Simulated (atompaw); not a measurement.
LDA (PW92) PAW (atompaw) dataset for Sb, scalar-relativistic all-electron reference.

Sb, PAW, made with atompaw 4.2.0.5 (LDA (PW92), scalar-relativistic). Core [Kr] 4d10, reference 5s2 5p3. Waves: 5s (bound): rc 1.50 bohr; 5s channel at -0.2 Ry: rc 2.90 bohr; 5p (bound): rc 2.90 bohr; 5p channel at 0.4 Ry: rc 2.90 bohr. Local part: ultrasoft scheme with l = 2 at 0 Ry, radius 2.00 bohr. Core correction: smooth core density matched at 2.85 bohr. Augmentation charge: sinc compensation charge, radius 2.40 bohr; PAW radius 2.90 bohr; waves and projectors: custom rrkj gramschmidtortho.

All-electron outer shells of the reference configuration (LDA (PW92), scalar-relativistic, ld1.x):

| shell | level (eV) | outermost node (bohr) | outermost maximum (bohr) |
| --- | --- | --- | --- |
| 4p | -101.61 | 0.39 | 0.76 |
| 4d | -33.56 | 0.38 | 0.84 |
| 5s | -13.09 | 0.95 | 1.88 |
| 5p | -4.99 | 1.04 | 2.32 |

Q: Does the generator finish with these settings?

A: No. atompaw 4.2.0.5 stopped with "atompaw: The overlap operator has at least one negative eigenvalue!": the overlap operator built from these waves and projectors is not positive definite.

The atompaw run behind this lasted 4.7 s of wall time on one thread (processor not recorded).
